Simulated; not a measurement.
Molecular dynamics of AlH$_{4}$NSSi

Input file:

```yaml
crystal:
  periodic: [false, false, false]
  atoms:
    - { symbol: "N", position_ang: [-1.084022, 1.770703, -0.223234] }
    - { symbol: Al, position_ang: [-0.280495, 0.249647, -0.231485] }
    - { symbol: Si, position_ang: [1.035976, -1.328691, 0.516779] }
    - { symbol: S, position_ang: [-0.078699, -1.477497, -1.356384] }
    - { symbol: H, position_ang: [-0.999778, 2.491738, 0.510483] }
    - { symbol: H, position_ang: [-1.729041, 2.103606, -0.957663] }
    - { symbol: H, position_ang: [2.460351, -1.430053, 0.302044] }
    - { symbol: H, position_ang: [0.675718, -2.379454, 1.43946] }
basis:
  gaussian: { orbitals: STO-3G }
hamiltonian:
  xc: cam_b3lyp
md:
  timestep: 0.25
  n_steps: 266
  ensemble: nvt_nose_hoover
  temperature: 300.0
  initial_velocities: maxwell_boltzmann
  seed: 635027
scf:
  lower_state_search: "off"
```

Command:

```bash
$ dft run input.yaml --threads 1 --pin off --max-ram 2048MiB --backend cpu --events-out ev --progress --plain --runs-dir out
```

It starts from a relaxed structure.

Output, in part (one step line in 9, the closing report, with atoms numbered from 0):

```
md step     0: t =     0.00 fs  T =   300.0 K  F+E_penalty+E_count = -26552.72794335 eV  E_kin = 0.232668 eV  conserved = -26552.49527535 eV  (12 SCF iters)
md step     9: t =     2.25 fs  T =   185.5 K  F+E_penalty+E_count = -26552.63879381 eV  E_kin = 0.143847 eV  conserved = -26552.49495426 eV  (12 SCF iters)
md step    18: t =     4.50 fs  T =   160.6 K  F+E_penalty+E_count = -26552.61943993 eV  E_kin = 0.124518 eV  conserved = -26552.49497502 eV  (12 SCF iters)
md step    27: t =     6.75 fs  T =   224.8 K  F+E_penalty+E_count = -26552.66935440 eV  E_kin = 0.174318 eV  conserved = -26552.49522147 eV  (12 SCF iters)
md step    36: t =     9.00 fs  T =   109.5 K  F+E_penalty+E_count = -26552.57952131 eV  E_kin = 0.084936 eV  conserved = -26552.49492546 eV  (13 SCF iters)
md step    45: t =    11.25 fs  T =   147.8 K  F+E_penalty+E_count = -26552.60924044 eV  E_kin = 0.114649 eV  conserved = -26552.49507376 eV  (13 SCF iters)
md step    54: t =    13.50 fs  T =   191.5 K  F+E_penalty+E_count = -26552.64285874 eV  E_kin = 0.148505 eV  conserved = -26552.49517475 eV  (13 SCF iters)
md step    63: t =    15.75 fs  T =    90.3 K  F+E_penalty+E_count = -26552.56384196 eV  E_kin = 0.070046 eV  conserved = -26552.49489212 eV  (13 SCF iters)
md step    72: t =    18.00 fs  T =   165.0 K  F+E_penalty+E_count = -26552.62167862 eV  E_kin = 0.127990 eV  conserved = -26552.49508734 eV  (12 SCF iters)
md step    81: t =    20.25 fs  T =   184.0 K  F+E_penalty+E_count = -26552.63590535 eV  E_kin = 0.142694 eV  conserved = -26552.49518870 eV  (12 SCF iters)
md step    90: t =    22.50 fs  T =    83.6 K  F+E_penalty+E_count = -26552.55728080 eV  E_kin = 0.064821 eV  conserved = -26552.49484027 eV  (12 SCF iters)
md step    99: t =    24.75 fs  T =   199.7 K  F+E_penalty+E_count = -26552.64720483 eV  E_kin = 0.154886 eV  conserved = -26552.49522449 eV  (13 SCF iters)
md step   108: t =    27.00 fs  T =   154.5 K  F+E_penalty+E_count = -26552.61112590 eV  E_kin = 0.119823 eV  conserved = -26552.49502761 eV  (13 SCF iters)
md step   117: t =    29.25 fs  T =   116.3 K  F+E_penalty+E_count = -26552.58088798 eV  E_kin = 0.090230 eV  conserved = -26552.49491771 eV  (12 SCF iters)
md step   126: t =    31.50 fs  T =   228.2 K  F+E_penalty+E_count = -26552.66705271 eV  E_kin = 0.176990 eV  conserved = -26552.49520226 eV  (13 SCF iters)
md step   135: t =    33.75 fs  T =   156.1 K  F+E_penalty+E_count = -26552.60986175 eV  E_kin = 0.121096 eV  conserved = -26552.49503094 eV  (12 SCF iters)
md step   144: t =    36.00 fs  T =   124.0 K  F+E_penalty+E_count = -26552.58418586 eV  E_kin = 0.096150 eV  conserved = -26552.49495959 eV  (13 SCF iters)
md step   153: t =    38.25 fs  T =   197.7 K  F+E_penalty+E_count = -26552.64053305 eV  E_kin = 0.153324 eV  conserved = -26552.49522746 eV  (12 SCF iters)
md step   162: t =    40.50 fs  T =    77.9 K  F+E_penalty+E_count = -26552.54638070 eV  E_kin = 0.060420 eV  conserved = -26552.49490079 eV  (13 SCF iters)
md step   171: t =    42.75 fs  T =   115.8 K  F+E_penalty+E_count = -26552.57534691 eV  E_kin = 0.089843 eV  conserved = -26552.49499311 eV  (12 SCF iters)
md step   180: t =    45.00 fs  T =   206.2 K  F+E_penalty+E_count = -26552.64431597 eV  E_kin = 0.159920 eV  conserved = -26552.49524110 eV  (12 SCF iters)
md step   189: t =    47.25 fs  T =    92.0 K  F+E_penalty+E_count = -26552.55413954 eV  E_kin = 0.071347 eV  conserved = -26552.49487109 eV  (13 SCF iters)
md step   198: t =    49.50 fs  T =   153.6 K  F+E_penalty+E_count = -26552.60130791 eV  E_kin = 0.119148 eV  conserved = -26552.49514217 eV  (13 SCF iters)
md step   207: t =    51.75 fs  T =   136.8 K  F+E_penalty+E_count = -26552.58668338 eV  E_kin = 0.106094 eV  conserved = -26552.49510304 eV  (13 SCF iters)
md step   216: t =    54.00 fs  T =    31.8 K  F+E_penalty+E_count = -26552.50431341 eV  E_kin = 0.024649 eV  conserved = -26552.49485576 eV  (13 SCF iters)
md step   225: t =    56.25 fs  T =   134.3 K  F+E_penalty+E_count = -26552.58328606 eV  E_kin = 0.104120 eV  conserved = -26552.49510924 eV  (12 SCF iters)
md step   234: t =    58.50 fs  T =   140.9 K  F+E_penalty+E_count = -26552.58672257 eV  E_kin = 0.109277 eV  conserved = -26552.49512901 eV  (12 SCF iters)
md step   243: t =    60.75 fs  T =    83.7 K  F+E_penalty+E_count = -26552.54102802 eV  E_kin = 0.064920 eV  conserved = -26552.49483767 eV  (13 SCF iters)
md step   252: t =    63.00 fs  T =   231.1 K  F+E_penalty+E_count = -26552.65385068 eV  E_kin = 0.179265 eV  conserved = -26552.49525552 eV  (13 SCF iters)
md step   261: t =    65.25 fs  T =   149.0 K  F+E_penalty+E_count = -26552.58731551 eV  E_kin = 0.115579 eV  conserved = -26552.49496022 eV  (13 SCF iters)
md step   266: t =    66.50 fs  T =   100.5 K  F+E_penalty+E_count = -26552.54872911 eV  E_kin = 0.077936 eV  conserved = -26552.49485378 eV  (12 SCF iters)
Total energy: -26552.54882496 eV, -975.7881713531 hartree
Atom 0 at    -1.076791     1.754975    -0.100897 Å, force     0.062663     0.567199     0.572170 eV/Å
Atom 1 at    -0.264817     0.271428    -0.326829 Å, force     0.224562    -0.946345    -0.204743 eV/Å
Atom 2 at     1.014564    -1.278936     0.549165 Å, force     0.296290    -1.432588     0.414238 eV/Å
Atom 3 at    -0.075773    -1.533259    -1.376951 Å, force     0.191944     0.673523     0.817077 eV/Å
Atom 4 at    -0.941834     2.342743     0.746653 Å, force    -0.010547    -0.191879    -0.295067 eV/Å
Atom 5 at    -1.707341     2.249625    -0.739703 Å, force    -0.259743     0.072467    -0.336827 eV/Å
Atom 6 at     2.479464    -1.464852     0.318852 Å, force    -1.127803     0.104131     0.268220 eV/Å
Atom 7 at     0.560348    -2.318893     1.572467 Å, force     0.622633     1.153493    -1.235067 eV/Å
Dipole moment:    -0.183695     0.730316     0.152693 e Å
```

The run went to its last step. The conserved energy stayed within 0.058 meV per atom of its start (net change 0.053 meV per atom), so the integration is sound. The mean temperature of the second half is 55 % below the set value. A run of 0.067 ps of so small a system gives no equilibrium averages. Limits of this set-up: minimal basis.

The same pairs are bonded in the first frame and the last. Pairs count as bonded within 1.25 times the sum of covalent radii (0.12 Å more for H–H).

Last frame:

```xyz
8
Properties=species:S:1:pos:R:3
N -1.077 1.755 -0.101
Al -0.265 0.271 -0.327
Si 1.015 -1.279 0.549
S -0.076 -1.533 -1.377
H -0.942 2.343 0.747
H -1.707 2.250 -0.740
H 2.479 -1.465 0.319
H 0.560 -2.319 1.573
```

Run time: 4.9 min on 1 thread of Arm Neoverse V2, with other jobs on the host, peak memory 0.089 GiB.
